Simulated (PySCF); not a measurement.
HF3OSi, singlet, geometry from GFN2-xTB.

Input for PySCF:
```python
from pyscf import gto, scf, dft, solvent

mol = gto.M(
    atom='''
O     1.49162366   -0.03290683    0.59386608
Si    0.01442175   -0.00089212    0.01174131
F    -0.29111548   -1.17049082   -1.00667196
F    -0.97994971   -0.13244831    1.22028892
F    -0.33119589    1.33024121   -0.76743276
H     2.28545585    0.03002563    0.06903526
''',
    basis='6-31g',
    verbose=3,
)

mf = dft.RKS(mol)
mf.xc = 'pbe'
mf = mf.PCM()
mf.with_solvent.method = 'IEF-PCM'
mf.with_solvent.eps = 78.3553
mf.kernel()
```

### Question
What does this run give for the number of basis functions, dipole moment?

### Answer

| Quantity | Value |
|---|---|
| number of basis functions | 51 |
| dipole moment | 3.36 D |

### Question
Roughly what does it cost on one core?

### Answer
roughly 13 core-seconds.
